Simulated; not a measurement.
Initial-state core-level shifts of the uranium ion U2+ when its valence configuration changes from [Rn] 5f4. Calculated with a radial shooting solver on a logarithmic mesh with Libxc functionals: scalar-relativistic Kohn-Sham, BLYP, spin-polarised, spherical densities, point nucleus; open shells are filled with parallel spins first (spin-orbit coupling, left out, can overturn this in heavy ions). Shifts are changes of the shell-averaged eigenvalues in eV (positive: less bound).

| valence | 2s | 3p | 4p | 6p |
|---|---|---|---|---|
| 5f3 6d1 | -4.321 | -4.619 | -4.572 | -2.227 |
| 5f3 7p1 | -7.203 | -7.465 | -7.411 | -4.900 |
| 5f2 6d2 | -9.137 | -9.794 | -9.669 | -4.526 |
| 5f2.5 6d0.5 7p1 | -9.651 | -10.089 | -9.997 | -6.085 |
| 5f0.5 6d0.5 7s2 7p1 | -24.570 | -25.789 | -25.403 | -14.164 |
| 5f2 7p2 | -15.277 | -15.872 | -15.717 | -9.945 |
| 5f1.5 6d1.5 7p1 | -14.834 | -15.667 | -15.475 | -8.462 |
| 5f3 7s1 | -5.905 | -6.171 | -6.115 | -3.661 |
| 5f2 6d1 7p1 | -12.197 | -12.826 | -12.689 | -7.274 |

Cost: 10 timed runs behind this took 0.46 to 0.51 s of wall time each (median 0.49 s), on one thread (processor not recorded).
